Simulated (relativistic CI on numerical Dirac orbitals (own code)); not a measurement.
**Calculated levels, Rg56+**

Method of calculation: Dirac-Coulomb-Breit CI, orbitals from a KLI potential per configuration, QED by a radiative potential, unscaled Slater integrals (own radial code, finite nucleus).

CI space (outside the closed core [Ar] 3d10): 4s2 4p6 4d10 4f9, 4s2 4p6 4d9 4f10, 4s2 4p5 4d10 4f10, 4s2 4p6 4d10 4f7 5s2, 4s 4p6 4d10 4f10, 4p6 4d10 4f11, 4p6 4d10 4f10 5s, 4p6 4d10 4f9 5s2. Levels of other configurations are missing.

The lowest level is 4s2 4p6 4d10 4f9 4I°_15/2, with 39 % of that term; Hund's rules for 4s2 4p6 4d10 4f9 give 6H° with J = 15/2, of which the calculation keeps J, while another term leads.

| No. | Configuration | Term | J | E (eV) | % | Landé g | Lifetime (s) |
| --- | --- | --- | --- | --- | --- | --- | --- |
| 1 | 4s2 4p6 4d10 4f9 | 4I° | 15/2 | 0.0000 | 39 | 1.169 |  |
| 2 | 4s2 4p6 4d10 4f9 | 4F° | 9/2 | 5.3903 | 33 | 1.178 |  |
| 3 | 4s2 4p6 4d10 4f9 | 4G° | 11/2 | 7.6710 | 39 | 1.182 | 2.97e+00 |
| 4 | 4s2 4p6 4d10 4f9 | 2P° | 3/2 | 9.8932 | 28 | 1.160 |  |
| 5 | 4s2 4p6 4d10 4f9 | 2D° | 5/2 | 17.0315 | 29 | 1.137 | 3.96e-02 |
| 6 | 4s2 4p6 4d10 4f9 | 2F° | 7/2 | 20.6410 | 31 | 1.165 | 1.16e-01 |
| 7 | 4s2 4p6 4d10 4f9 | 6H° | 13/2 | 34.8862 | 50 | 1.172 | 1.32e-06 |
| 8 | 4s2 4p6 4d10 4f9 | 6H° | 15/2 | 35.9548 | 41 | 1.117 | 1.65e-06 |
| 9 | 4s2 4p6 4d10 4f9 | 6F° | 11/2 | 38.7404 | 38 | 1.280 | 2.99e-06 |
| 10 | 4s2 4p6 4d10 4f9 | 4F° | 7/2 | 39.4968 | 34 | 1.110 | 1.35e-06 |
| 11 | 4s2 4p6 4d10 4f9 | 6F° | 9/2 | 40.1436 | 25 | 1.144 | 1.40e-06 |
| 12 | 4s2 4p6 4d10 4f9 | 4K° | 17/2 | 40.4965 | 46 | 1.098 | 7.11e-06 |
| 13 | 4s2 4p6 4d10 4f9 | 4M° | 21/2 | 41.1363 | 51 | 1.079 |  |
| 14 | 4s2 4p6 4d10 4f9 | 4L° | 19/2 | 41.6053 | 48 | 1.088 | 8.96e-02 |
| 15 | 4s2 4p6 4d10 4f9 | 4D° | 1/2 | 42.4588 | 53 | 0.301 | 1.53e-06 |
| 16 | 4s2 4p6 4d10 4f9 | 4D° | 5/2 | 43.4026 | 43 | 1.297 | 2.27e-06 |
| 17 | 4s2 4p6 4d10 4f9 | 4H° | 13/2 | 45.4286 | 33 | 1.083 | 5.85e-06 |
| 18 | 4s2 4p6 4d10 4f9 | 2I° | 11/2 | 46.1343 | 25 | 1.073 | 2.24e-06 |
| 19 | 4s2 4p6 4d10 4f9 | 2H° | 9/2 | 46.6011 | 26 | 1.059 | 2.06e-06 |
| 20 | 4s2 4p6 4d10 4f9 | 4G° | 5/2 | 47.9402 | 26 | 1.061 | 1.81e-06 |
| 21 | 4s2 4p6 4d10 4f9 | 2K° | 15/2 | 48.0543 | 43 | 1.053 | 1.48e-04 |
| 22 | 4s2 4p6 4d10 4f9 | 4P° | 3/2 | 48.4261 | 30 | 1.310 | 1.88e-06 |
| 23 | 4s2 4p6 4d10 4f9 | 2H° | 9/2 | 49.4840 | 38 | 0.989 | 2.51e-05 |
| 24 | 4s2 4p6 4d10 4f9 | 2F° | 7/2 | 49.7109 | 35 | 1.186 | 1.28e-05 |
| 25 | 4s2 4p6 4d10 4f9 | 2D° | 3/2 | 50.7724 | 38 | 0.925 | 1.83e-05 |
| 26 | 4s2 4p6 4d10 4f9 | 2F° | 5/2 | 50.8442 | 34 | 0.973 | 1.07e-05 |
| 27 | 4s2 4p6 4d10 4f9 | 4G° | 7/2 | 52.1204 | 26 | 1.150 | 2.77e-06 |
| 28 | 4s2 4p6 4d10 4f9 | 2H° | 11/2 | 52.4439 | 38 | 1.076 | 1.68e-05 |
| 29 | 4s2 4p6 4d10 4f9 | 2I° | 13/2 | 53.2505 | 41 | 1.052 | 5.79e-06 |
| 30 | 4s2 4p6 4d10 4f9 | 2L° | 17/2 | 57.2942 | 45 | 1.058 | 1.76e-04 |
| 31 | 4s2 4p6 4d10 4f9 | 2G° | 7/2 | 58.8923 | 26 | 1.038 | 3.48e-06 |
| 32 | 4s2 4p6 4d10 4f9 | 2H° | 11/2 | 59.2800 | 33 | 1.063 | 1.50e-05 |
| 33 | 4s2 4p6 4d10 4f9 | 2I° | 13/2 | 59.6190 | 29 | 1.040 | 2.85e-05 |
| 34 | 4s2 4p6 4d10 4f9 | 4G° | 9/2 | 60.6874 | 39 | 1.131 | 3.44e-06 |
| 35 | 4s2 4p6 4d10 4f9 | 2K° | 15/2 | 61.9590 | 40 | 1.068 | 5.77e-05 |
| 36 | 4s2 4p6 4d10 4f9 | 2H° | 9/2 | 62.8561 | 38 | 0.997 | 2.69e-05 |
| 37 | 4s2 4p6 4d10 4f9 | 4F° | 7/2 | 63.5308 | 29 | 1.148 | 8.38e-06 |
| 38 | 4s2 4p6 4d10 4f9 | 4D° | 5/2 | 63.7289 | 33 | 1.265 | 4.86e-06 |
| 39 | 4s2 4p6 4d10 4f9 | 4P° | 3/2 | 64.1981 | 25 | 1.272 | 2.09e-06 |
| 40 | 4s2 4p6 4d10 4f9 | 2F° | 5/2 | 64.8114 | 35 | 0.971 | 2.92e-06 |
| 41 | 4s2 4p6 4d10 4f9 | 2I° | 11/2 | 66.8707 | 31 | 1.047 | 5.33e-05 |
| 42 | 4s2 4p6 4d10 4f9 | 2I° | 13/2 | 68.4258 | 45 | 1.061 | 2.17e-05 |
| 43 | 4s2 4p6 4d10 4f9 | 2P° | 3/2 | 69.2289 | 21 | 1.171 | 1.05e-05 |
| 44 | 4s2 4p6 4d10 4f9 | 2P° | 1/2 | 71.5579 | 55 | 0.400 | 8.90e-05 |
| 45 | 4s2 4p6 4d10 4f9 | 6H° | 11/2 | 72.7256 | 54 | 1.170 | 6.89e-07 |
| 46 | 4s2 4p6 4d10 4f9 | 2G° | 7/2 | 73.1685 | 47 | 0.996 | 1.44e-05 |
| 47 | 4s2 4p6 4d10 4f9 | 2H° | 9/2 | 73.6924 | 37 | 1.029 | 4.26e-06 |
| 48 | 4s2 4p6 4d10 4f9 | 6F° | 9/2 | 75.1325 | 33 | 1.206 | 9.75e-07 |
| 49 | 4s2 4p6 4d10 4f9 | 4M° | 15/2 | 75.1625 | 26 | 1.067 | 8.59e-07 |
| 50 | 4s2 4p6 4d10 4f9 | 6H° | 13/2 | 76.2842 | 34 | 1.104 | 8.93e-07 |
| 51 | 4s2 4p6 4d10 4f9 | 6F° | 7/2 | 76.5756 | 32 | 1.099 | 7.30e-07 |
| 52 | 4s2 4p6 4d10 4f9 | 4F° | 5/2 | 77.4885 | 29 | 1.009 | 7.40e-07 |
| 53 | 4s2 4p6 4d10 4f9 | 4K° | 17/2 | 77.7379 | 43 | 1.062 | 1.46e-06 |
| 54 | 4s2 4p6 4d10 4f9 | 4M° | 19/2 | 78.0014 | 70 | 1.055 | 1.72e-06 |
| 55 | 4s2 4p6 4d10 4f9 | 6F° | 3/2 | 78.2180 | 47 | 1.114 | 8.67e-07 |
| 56 | 4s2 4p6 4d10 4f9 | 2O° | 21/2 | 80.8654 | 42 | 1.037 | 2.34e-06 |
| 57 | 4s2 4p6 4d10 4f9 | 4P° | 1/2 | 81.0495 | 71 | 1.777 | 1.05e-06 |
| 58 | 4s2 4p6 4d10 4f9 | 4K° | 15/2 | 81.2901 | 44 | 1.060 | 1.40e-06 |
| 59 | 4s2 4p6 4d10 4f9 | 4L° | 19/2 | 81.5830 | 35 | 1.049 | 2.11e-06 |
| 60 | 4s2 4p6 4d10 4f9 | 6F° | 11/2 | 81.9410 | 24 | 1.152 | 1.08e-06 |
| 61 | 4s2 4p6 4d10 4f9 | 6P° | 7/2 | 81.9626 | 29 | 1.375 | 1.48e-06 |
| 62 | 4s2 4p6 4d10 4f9 | 6P° | 5/2 | 82.1634 | 24 | 1.144 | 9.50e-07 |
| 63 | 4s2 4p6 4d10 4f9 | 4I° | 9/2 | 82.4774 | 29 | 1.025 | 1.17e-06 |
| 64 | 4s2 4p6 4d10 4f9 | 4H° | 13/2 | 82.5875 | 25 | 1.032 | 1.46e-06 |
| 65 | 4s2 4p6 4d10 4f9 | 2L° | 17/2 | 84.1842 | 44 | 1.023 | 3.17e-06 |
| 66 | 4s2 4p6 4d10 4f9 | 4G° | 11/2 | 84.6010 | 24 | 1.033 | 1.22e-06 |
| 67 | 4s2 4p6 4d10 4f9 | 4G° | 5/2 | 84.6875 | 39 | 0.849 | 2.03e-06 |
| 68 | 4s2 4p6 4d10 4f9 | 6P° | 3/2 | 84.9601 | 42 | 1.525 | 1.08e-06 |
| 69 | 4s2 4p6 4d10 4f9 | 2O° | 23/2 | 85.3654 | 100 | 1.033 | 1.98e-05 |
| 70 | 4s2 4p6 4d10 4f9 | 4H° | 7/2 | 85.4286 | 36 | 0.949 | 1.24e-06 |

Energies count from the lowest computed level; ° marks odd parity; lifetimes are radiative, by E1, M1, E2, M2 decay to levels of this space only; some are left blank where a channel outside the calculation adds to the decay or the decay crosses a small, uncertain gap.

The mean weight of the leading LS term, summed over parents, in these 70 levels is 38 %, and that of the leading jj configuration (from the same eigenvectors) 95 %, so jj coupling describes them better and the LS labels are nominal.

At this charge energies of transitions that change n are usually good to better than 1 %, and those within a shell (Δn = 0) to a few per cent.

LS names give the leading component of a level, which can be under half, so a name can repeat, a term be missing and a line seem to break the LS rules.

Run time: the calculation behind this took 1.4 s on one thread (processor not recorded).
